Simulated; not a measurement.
`ClC1=C[SiH2]1`. The species carries charge 0 and has multiplicity 1.

Cartesian coordinates in Å:
```
Cl -1.456 0.144 2.153
C -0.470 0.081 0.769
C 0.693 0.605 0.407
Si -0.024 -0.438 -0.899
H 1.439 1.256 0.844
H -0.672 0.150 -2.096
H 0.492 -1.799 -1.178
```

List the harmonic frequencies (cm⁻¹, unscaled) at PBE0-D4/def2-TZVP. (Best estimate.)

The calculation gave: 274, 292, 489, 557, 656, 672, 759, 843, 949, 987, 1067, 1611, 2235, 2244, 3228.

Is this a minimum?

Yes, all 15 modes are real.

Give the ideal-gas thermochemistry at 298.15 K and 1 bar (rigid rotor, harmonic oscillator; point group Cs, symmetry number 1).

Zero-point energy 100.9 kJ/mol; H(298) − E = 115.6 kJ/mol; entropy 296.4 J/(mol·K), of which translation 165.1, rotation 107.7, vibration 23.7; G(298) − E = 27.2 kJ/mol.

Wall-clock times of runs on this molecule (7 atoms): PBE0-D4/def2-TZVP relaxation, 21 s; PBE0-D4/def2-TZVP vibrational analysis, 88 s. They ran on 2 threads of Arm Neoverse V2. The hosts were shared, and the program was a development build.
